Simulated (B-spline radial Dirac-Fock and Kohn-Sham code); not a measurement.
## Magnetic form factor of the 4d shell of Es⁵⁶⁺

System: Es⁵⁶⁺, [Kr] 4d7.

Method: configuration-average Dirac-Fock orbitals. Computed with an atomic code on a B-spline grid. ⟨j_K⟩ is the integral of the 4d radial density with the spherical Bessel function j_K(4πsr), s = sin θ/λ.

```
s (Å⁻¹)    ⟨j0⟩    ⟨j2⟩    ⟨j4⟩
      0  1.0000  0.0000  0.0000
   0.05  0.9983  0.0007  0.0000
    0.1  0.9933  0.0027  0.0000
   0.15  0.9850  0.0060  0.0000
    0.2  0.9735  0.0106  0.0000
   0.25  0.9588  0.0163  0.0001
    0.3  0.9412  0.0232  0.0002
   0.35  0.9207  0.0312  0.0004
    0.4  0.8976  0.0401  0.0006
   0.45  0.8720  0.0499  0.0010
    0.5  0.8441  0.0604  0.0014
    0.6  0.7825  0.0830  0.0029
    0.7  0.7147  0.1070  0.0051
    0.8  0.6428  0.1313  0.0082
    0.9  0.5689  0.1548  0.0124
      1  0.4948  0.1765  0.0177
    1.1  0.4224  0.1956  0.0242
    1.2  0.3534  0.2115  0.0317
    1.4  0.2303  0.2316  0.0493
    1.6  0.1326  0.2353  0.0691
```

Radial moments of the shell: ⟨r²⟩ = 0.09100, ⟨r⁴⟩ = 0.01210, ⟨r⁶⟩ = 0.002106 in powers of bohr.
